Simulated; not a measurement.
Species: Lr+. Configuration: [Rn] 5f14 7s1 7p1 (not the ground configuration). Calculated with a radial shooting solver on a logarithmic mesh with Libxc functionals: Dirac Kohn-Sham, PBE, spin-unpolarised, spherical densities, finite nucleus; open shells fill j = l - 1/2 first; Fermi nuclear charge, rms radius 5.95 fm (estimated from 0.836 A^(1/3) + 0.57 fm).

Normalised radial functions P(r) = r R(r) (large component), r in bohr:

```
   r/bohr * 6s1/2, o 6p3/2 (the largest magnitude, 1.12, reaches the edge; | marks zero, & curves that meet)
 0.001105                             o  *
 0.001307                             o  *
 0.001533                             o  *
 0.001814                             o  *
 0.002129                             o  *
 0.002518                             o   *
 0.002955                             o   *
 0.003496                             o   *
 0.004102                             |o  *
 0.004814                             |o  *
 0.005694                             |o *
 0.006682                             |o *
 0.007905                             |o *
 0.009276                             | &
  0.01097                             |*o
  0.01288                             *  o
  0.01523                           * |  o
  0.01788                          *  |   o
  0.02115                         *   |   o
  0.02482                        *    |   o
  0.02936                       *     |   o
  0.03445                        *    |   o
  0.04043                         *   |  o
  0.04782                           * |o
  0.05612                             o*
  0.06639                          o  |   *
   0.0779                        o    |      *
  0.09216                       o     |       *
   0.1081                        o    |     *
   0.1279                          o  | *
   0.1501                          *  o
   0.1776                    *        |   o
   0.2084                  *          |      o
   0.2446                     *       |       o
   0.2893                            *|    o
   0.3395                             o      *
   0.4016                       o     |             *
   0.4713                  o          |             *
   0.5575                  o          |       *
   0.6542                      o   *  |
   0.7739             *               | o
   0.9082     *                       |          o
    1.074  *                          |                 o
    1.261    *                        |                     o
    1.491          *                  |                     o
     1.75                *            |                  o
    2.054                      *      |              o
     2.43                          *  |         o
    2.851                            *|     o
    3.373                             *  o
    3.958                             *o
    4.682                             *o
    5.494                             &
      6.5                             &
    7.627                             &
    9.023                             &
    10.59                             &
    12.53                             &
     14.7                             &
```

6s1/2: eigenvalue -79.328 eV, 5 radial nodes at r = 0.0124, 0.0525, 0.136, 0.296, 0.627 bohr, <r> = 1.18 bohr, 90 % of the charge inside 1.67 bohr. 6p3/2: eigenvalue -34.922 eV, 4 radial nodes at r = 0.0541, 0.151, 0.340, 0.750 bohr, <r> = 1.58 bohr, 90 % of the charge inside 2.29 bohr.

Run time: the calculation behind this needed 0.28 s of wall time on one thread (processor not recorded).
